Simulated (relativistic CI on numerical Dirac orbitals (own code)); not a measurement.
Computed by Dirac-Coulomb-Breit CI, orbitals from a KLI potential per configuration, model QED (radiative potential, 1s self-energy scaled to tabulated hydrogen-like ionisation energies up to Z = 110 and extrapolated), unscaled Slater integrals (own radial code, finite nucleus).

The strongest absorption lines from the ground level of an ion, among the configurations computed and to levels below about 9410 eV (vacuum wavelength in nm, gf): 0.13292 (0.21), 0.15804 (0.081), 0.18336 (1.3), 0.18841 (0.14), 0.19400 (4.3), 0.20720 (4.3), 0.24307 (0.84), 0.26775 (0.28).

(1) Which ion is it?
A. Cn LXXXVII
B. Cn LXXXIII
C. Cn LXXXV
D. Cf LXXI

Results:

(1) C. Cn LXXXV has 28 electrons and the ground level 3p6 3d10 1S_0; the strongest line goes to 3p6 3d9 4f 1P°_1. The pattern of lines fixes the number of electrons, and along that sequence the line energies rise steadily with the charge (about as its square where n changes within one kind of shell, about linearly where n is kept but much faster in heavy ions where fine structure, which grows about as Z⁴, sets the gap, and irregularly where shells cross), which fixes Z. Configurations outside the model, such as inner-shell arrays, can give stronger lines. At this charge energies of transitions that change n are usually good to better than 1 %, and those within a shell (Δn = 0) to a few per cent.

LS names give the leading component of a level, which can be under half, so a name can repeat, a term be missing and a line seem to break the LS rules.

Timing: the run behind this took 1.4 s (wall time) on one thread (processor not recorded).
